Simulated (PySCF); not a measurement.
**What settings do to a single point of La(HCOO)3**

The sound run of La(HCOO)3 (singlet) uses PySCF 2.14.0, RKS TPSS, La lcecp-1-SVP with ECP46, O def2-SVP, C def2-SVP, H def2-SVP; non-relativistic Hamiltonian with scalar-relativistic core potentials where named; density fitting; no spin-orbit coupling, grid (50, 194), threshold 1e-8 Eh and 55 cycles, at the relaxed geometry:

```xyz
13

La    0.0000    0.0000    0.0000
O     2.2160   -0.1202    1.1077
O     2.2160    0.1202   -1.1077
C     2.8354    0.0000    0.0000
H     3.9479    0.0000    0.0000
O    -1.0039    1.9792    1.1077
O    -1.2121    1.8590   -1.1077
C    -1.4177    2.4556    0.0000
H    -1.9739    3.4190    0.0000
O    -1.2121   -1.8590    1.1077
O    -1.0039   -1.9792   -1.1077
C    -1.4177   -2.4555    0.0000
H    -1.9740   -3.4190    0.0000
```

There La1 has a Mulliken charge of 1.22 e and the dipole about the centre of mass is 0.00 D. Each run below changes one thing and starts from free metal ions and neutral atoms unless it says otherwise; with 55 cycles, smearing, a level shift and second-order steps follow where DIIS fails, and their cycles count. Energy shifts count from the sound run. On f atoms grids over 110 angular points are at least (60, 302).

```json
{"change": "grid (40, 110)", "outcome": "converged", "cycles": "9", "energy shift (eV)": "0.0919", "largest force component (eV/Å)": "0.07", "charge on La1 (e)": "1.22", "dipole about the centre of mass (D)": "0.01"}
{"change": "start from the bare core Hamiltonian, limit 100 cycles", "outcome": "converged", "cycles": "13", "energy shift (eV)": "0.0000", "largest force component (eV/Å)": "0.01", "charge on La1 (e)": "1.22", "dipole about the centre of mass (D)": "0.00"}
{"change": "all coordinates × 1.05", "outcome": "converged", "cycles": "9", "energy shift (eV)": "1.17", "largest force component (eV/Å)": "3.34", "charge on La1 (e)": "1.30", "dipole about the centre of mass (D)": "0.00"}
```

Task: How does the run with this change end: charge changed by -3, spin kept, limit 74 cycles?

Result: outcome refused.

Forces carry noise of the integration grid, about 0.01 to 0.03 eV/Å.

No frequency check is given that shows the relaxed geometry to be a minimum.

Timing: 5 of the runs behind this (PySCF; inputs of 13 atoms) took 7.8 to 85 s of wall time each (median 14 s), on 4 threads of Arm Neoverse V2. The hosts were shared with other jobs.
